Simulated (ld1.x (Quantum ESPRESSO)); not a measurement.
## mercury (Hg) PAW: all-electron and pseudo phase curves

```
Element                 : Hg
Generator               : ld1.x (Quantum ESPRESSO) 7.5
Type                    : PAW
Functional              : PW91
Relativity              : scalar-relativistic
Frozen core             : [Kr] 4d10 4f14
Valence charge          : 20
Reference configuration : 5s2 5p6 5d10 6s2 6p0
Partial waves           : 5s (bound): rcut 1.45, rcutus 1.75 bohr; 6s (bound): rcut 1.45, rcutus 1.75 bohr; 5p (bound): rcut 1.50, rcutus 1.85 bohr; 6p (bound, empty): rcut 1.50, rcutus 1.85 bohr; 5d (bound): rcut 1.55, rcutus 1.75 bohr; 5d channel at 0.15 Ry: rcut 1.55, rcutus 1.75 bohr
Local potential         : all-electron potential smoothed inside 1.45 bohr (lloc = -1)
Core correction         : Bessel-smoothed model core inside 1.50 bohr
Augmentation charge     : BG, radius 1.40 bohr
```

The phase is arctan(r·u′/u) with u = r·R(r), unwrapped; energies in Ry, scanned from -11 to 5 Ry. A pole is an energy at which the radial function vanishes at the test radius. The pseudo phase is shifted by a multiple of π to meet the all-electron one at the reference energy, and phase errors are pseudo minus all-electron; the curves can meet again beyond the range given. Levels narrower than the energy grid can be missing from the lists of poles.

| channel | radius (bohr) | reference energy (Ry) | poles, all-electron | poles, pseudo | unbroken range about the reference energy with phases within 0.05 rad | phase error 1 Ry above the reference energy (rad) |
| --- | --- | --- | --- | --- | --- | --- |
| s | 2.01 | -0.51 | -8.62, 4.97 | -8.62 | the whole range | +0.001 |
| p | 2.01 | -0.08 | -4.65 | -7.89, -4.65 | -5.1 to 1.6 | -0.008 |
| d | 2.01 | -0.73 | 0.32 | 0.32 | below 5.0 | -0.000 |

The ghost test of this file was not conclusive. Its overlap operator is not positive definite in a basis up to 400 Ry (lowest eigenvalue p -0.21), so the file is unfit for use: the generalised eigenproblem breaks down once the basis is large enough, and its test numbers describe a broken file.

Phases in the d channel:

```json
{"E (Ry)": "-11.00", "all-electron": "1.418", "pseudo": "1.418"}
{"E (Ry)": "-10.52", "all-electron": "1.415", "pseudo": "1.415"}
{"E (Ry)": "-10.04", "all-electron": "1.411", "pseudo": "1.411"}
{"E (Ry)": "-9.56", "all-electron": "1.406", "pseudo": "1.406"}
{"E (Ry)": "-9.08", "all-electron": "1.402", "pseudo": "1.402"}
{"E (Ry)": "-8.60", "all-electron": "1.397", "pseudo": "1.397"}
{"E (Ry)": "-8.12", "all-electron": "1.391", "pseudo": "1.391"}
{"E (Ry)": "-7.64", "all-electron": "1.385", "pseudo": "1.385"}
{"E (Ry)": "-7.16", "all-electron": "1.378", "pseudo": "1.378"}
{"E (Ry)": "-6.68", "all-electron": "1.370", "pseudo": "1.370"}
{"E (Ry)": "-6.20", "all-electron": "1.361", "pseudo": "1.361"}
{"E (Ry)": "-5.72", "all-electron": "1.351", "pseudo": "1.351"}
{"E (Ry)": "-5.24", "all-electron": "1.339", "pseudo": "1.339"}
{"E (Ry)": "-4.76", "all-electron": "1.324", "pseudo": "1.324"}
{"E (Ry)": "-4.28", "all-electron": "1.306", "pseudo": "1.306"}
{"E (Ry)": "-3.80", "all-electron": "1.283", "pseudo": "1.282"}
{"E (Ry)": "-3.32", "all-electron": "1.251", "pseudo": "1.251"}
{"E (Ry)": "-2.84", "all-electron": "1.205", "pseudo": "1.205"}
{"E (Ry)": "-2.36", "all-electron": "1.129", "pseudo": "1.129"}
{"E (Ry)": "-1.88", "all-electron": "0.979", "pseudo": "0.979"}
{"E (Ry)": "-1.40", "all-electron": "0.551", "pseudo": "0.551"}
{"E (Ry)": "-0.92", "all-electron": "-0.660", "pseudo": "-0.661"}
{"E (Ry)": "-0.44", "all-electron": "-1.304", "pseudo": "-1.304"}
{"E (Ry)": "0.04", "all-electron": "-1.507", "pseudo": "-1.507"}
{"E (Ry)": "0.52", "all-electron": "-1.606", "pseudo": "-1.606"}
{"E (Ry)": "1.00", "all-electron": "-1.670", "pseudo": "-1.670"}
{"E (Ry)": "1.48", "all-electron": "-1.721", "pseudo": "-1.721"}
{"E (Ry)": "1.96", "all-electron": "-1.768", "pseudo": "-1.768"}
{"E (Ry)": "2.44", "all-electron": "-1.816", "pseudo": "-1.817"}
{"E (Ry)": "2.92", "all-electron": "-1.873", "pseudo": "-1.874"}
{"E (Ry)": "3.40", "all-electron": "-1.944", "pseudo": "-1.948"}
{"E (Ry)": "3.88", "all-electron": "-2.045", "pseudo": "-2.052"}
{"E (Ry)": "4.36", "all-electron": "-2.203", "pseudo": "-2.219"}
{"E (Ry)": "4.84", "all-electron": "-2.476", "pseudo": "-2.515"}
```

Timing: the run behind this took 2.5 s on one thread (processor not recorded).
